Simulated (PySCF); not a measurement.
H$_{5}$Si$_{2}$, charge +1, singlet, geometry from GFN2-xTB (a state made from the parent by changing its charge); DF-B97M-V/6-31G* run with PySCF.

Here is a job for PySCF.
```python
from pyscf import gto, scf, dft

mol = gto.M(
    atom='''
Si    1.20131060   -0.11544258    0.00821553
Si   -1.17143980    0.11139830   -0.00823575
H     2.21447834    0.94473176   -0.05517017
H     2.01320866   -1.33658143    0.08765646
H    -1.60817165   -0.39057176    1.29783163
H    -1.41311484    1.54689571   -0.19378353
H    -1.62459183   -0.70785428   -1.13625118
''',
    basis='6-31g*',
    charge=1,
    verbose=4,
)

mf = dft.RKS(mol)
mf.xc = 'b97m_v'
mf = mf.density_fit(auxbasis='def2-universal-jkfit')
mf.kernel()
```

The log (banner, timings and long lists left out):

```
PySCF version 2.14.0

[INPUT] verbose = 4
[INPUT] num. atoms = 7
[INPUT] num. electrons = 32
[INPUT] charge = 1
[INPUT] spin (= nelec alpha-beta = 2S) = 0
[INPUT] symmetry False subgroup None
[INPUT] Mole.unit = angstrom
[INPUT] Symbol           X                Y                Z      unit          X                Y                Z       unit  Magmom
[INPUT]  1 Si     1.201310600000  -0.115442580000   0.008215530000 AA    2.270148024537  -0.218154859313   0.015525101668 Bohr   0.0
[INPUT]  2 Si    -1.171439800000   0.111398300000  -0.008235750000 AA   -2.213700393415   0.210512277742  -0.015563311930 Bohr   0.0
[INPUT]  3 H      2.214478340000   0.944731760000  -0.055170170000 AA    4.184757571381   1.785284287578  -0.104256511546 Bohr   0.0
[INPUT]  4 H      2.013208660000  -1.336581430000   0.087656460000 AA    3.804412999003  -2.525772845880   0.165646702449 Bohr   0.0
[INPUT]  5 H     -1.608171650000  -0.390571760000   1.297831630000 AA   -3.039003979790  -0.738073658389   2.452546336498 Bohr   0.0
[INPUT]  6 H     -1.413114840000   1.546895710000  -0.193783530000 AA   -2.670400030159   2.923209235165  -0.366197799151 Bohr   0.0
[INPUT]  7 H     -1.624591830000  -0.707854280000  -1.136251180000 AA   -3.070033622906  -1.337650725301  -2.147203538914 Bohr   0.0

nuclear repulsion = 81.8179529181643
number of shells = 26
number of NR pGTOs = 122
number of NR cGTOs = 46
basis = 6-31g*
ecp = {}

******** <class 'pyscf.df.df_jk.DFRKS'> ********
method = DFRKS
initial guess = minao
damping factor = 0
level_shift factor = 0
DIIS = <class 'pyscf.scf.diis.CDIIS'>
diis_start_cycle = 1
diis_space = 8
diis_damp = 0
SCF conv_tol = 1e-09
SCF conv_tol_grad = None
SCF max_cycles = 50
direct_scf = False
XC library pyscf.dft.libxc version 7.1.2
    S. Lehtola, C. Steigemann, M. J. T. Oliveira, and M. A. L. Marques,  SoftwareX 7, 1–5 (2018)
XC functionals = b97m_v
    N. Mardirossian and M. Head-Gordon,  J. Chem. Phys. 142, 074111 (2015)
radial grids:
    Treutler-Ahlrichs [JCP 102, 346 (1995); DOI:10.1063/1.469408] (M4) radial grids

becke partition: Becke, JCP 88, 2547 (1988); DOI:10.1063/1.454033
pruning grids: <function nwchem_prune>
grids dens level: 3
symmetrized grids: False
atomic radii adjust function: <function treutler_atomic_radii_adjust>
** Following is NLC and NLC Grids **
NLC functional = b97m_v
radial grids:
    Treutler-Ahlrichs [JCP 102, 346 (1995); DOI:10.1063/1.469408] (M4) radial grids

becke partition: Becke, JCP 88, 2547 (1988); DOI:10.1063/1.454033
pruning grids: <function nwchem_prune>
grids dens level: 3
symmetrized grids: False
atomic radii adjust function: <function treutler_atomic_radii_adjust>
small_rho_cutoff = 0
Set gradient conv threshold to 3.16228e-05
Initial guess from minao.
tot grids = 87400
tot grids = 87400
init E= -581.507827129895
  HOMO = -0.317894772888927  LUMO = -0.157561051583421  gap/eV = 4.36290
cycle= 1 E= -581.428830975691  delta_E= 0.079  |g|= 0.217  |ddm|= 2.13
  HOMO = -0.52365769685925  LUMO = -0.424737586852706  gap/eV = 2.69175
cycle= 2 E= -581.422420754455  delta_E= 0.00641  |g|= 0.249  |ddm|= 0.814
  HOMO = -0.524177443254002  LUMO = -0.377841556141766  gap/eV = 3.98200
cycle= 3 E= -581.454316889677  delta_E= -0.0319  |g|= 0.0203  |ddm|= 0.424
  HOMO = -0.521896444772208  LUMO = -0.377225287063656  gap/eV = 3.93670
cycle= 4 E= -581.454512950348  delta_E= -0.000196  |g|= 0.00836  |ddm|= 0.0586
  HOMO = -0.52226201332179  LUMO = -0.376615142827291  gap/eV = 3.96325
cycle= 5 E= -581.454550980659  delta_E= -3.8e-05  |g|= 0.00165  |ddm|= 0.0183
  HOMO = -0.522208421866196  LUMO = -0.37671970407262  gap/eV = 3.95895
cycle= 6 E= -581.454552209961  delta_E= -1.23e-06  |g|= 0.000193  |ddm|= 0.00299
  HOMO = -0.522242349802461  LUMO = -0.376723083175445  gap/eV = 3.95978
cycle= 7 E= -581.454552224853  delta_E= -1.49e-08  |g|= 6.19e-05  |ddm|= 0.000404
  HOMO = -0.522237252384639  LUMO = -0.376722159554769  gap/eV = 3.95967
cycle= 8 E= -581.454552226691  delta_E= -1.84e-09  |g|= 1.12e-05  |ddm|= 0.000121
  HOMO = -0.522236422346103  LUMO = -0.376720622802979  gap/eV = 3.95969
cycle= 9 E= -581.454552226764  delta_E= -7.23e-11  |g|= 1.85e-06  |ddm|= 2.61e-05
  HOMO = -0.52223612761216  LUMO = -0.376720411471774  gap/eV = 3.95968
Extra cycle  E= -581.454552226764  delta_E= -2.27e-13  |g|= 1.46e-06  |ddm|= 6.58e-06
converged SCF energy = -581.454552226764
```
